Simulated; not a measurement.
Start from `O[SiH](S)[SiH2][SiH3]` and change one atom or group to get `CO[SiH](O)S`.

PBE0-D4/def2-TZVP geometries, multiplicity 1. Each molecule was computed in one conformer, which needn't be the lowest.

| property | `O[SiH](S)[SiH2][SiH3]` |
| --- | --- |
| HOMO energy (PBE/def2-TZVPP) / eV | -6.42 |
| HOMO–LUMO gap (PBE/def2-TZVPP) / eV | 5.12 |
| size of the dipole moment (ωB97M-V/def2-TZVPP) / D | 1.58 |
| LUMO energy (ωB97M-V/def2-TZVPP) / eV | 1.25 |
| size of the dipole moment (PBE/def2-TZVPP) / D | 1.56 |
| size of the dipole moment (B3LYP/def2-TZVPP) / D | 1.58 |

Task: Give the same properties after the change, and the shifts. (An estimate is asked.)

Result: the program gave:
| property | `CO[SiH](O)S` | shift |
| --- | --- | --- |
| HOMO energy (PBE/def2-TZVPP) / eV | -6.37 | 0.05 |
| HOMO–LUMO gap (PBE/def2-TZVPP) / eV | 5.90 | 0.78 |
| size of the dipole moment (ωB97M-V/def2-TZVPP) / D | 2.13 | 0.55 |
| LUMO energy (ωB97M-V/def2-TZVPP) / eV | 2.26 | 1.01 |
| size of the dipole moment (PBE/def2-TZVPP) / D | 2.05 | 0.49 |
| size of the dipole moment (B3LYP/def2-TZVPP) / D | 2.11 | 0.53 |

Dipoles are sizes alone; their direction can turn.

B3LYP here is the variant with VWN-RPA as its local correlation; programs differ in this.

Positive LUMOs are unbound, so they and the gaps depend on the basis.

Wall times of runs on species here (11 to 13 atoms): PBE0-D4/def2-TZVPP single point (2 runs), 3.6 to 6 s each; B97M-V/def2-TZVPP single point, 10 s; PBE0-D4/def2-TZVP relaxation (2 runs), 1.7 to 2.1 min each; PBE0-D4/def2-TZVP vibrational analysis, 2.6 min. They ran on 4 threads of Arm Neoverse V1 or virtual AMD Turin. The hosts were shared, so the times are rough. The program was a development build.
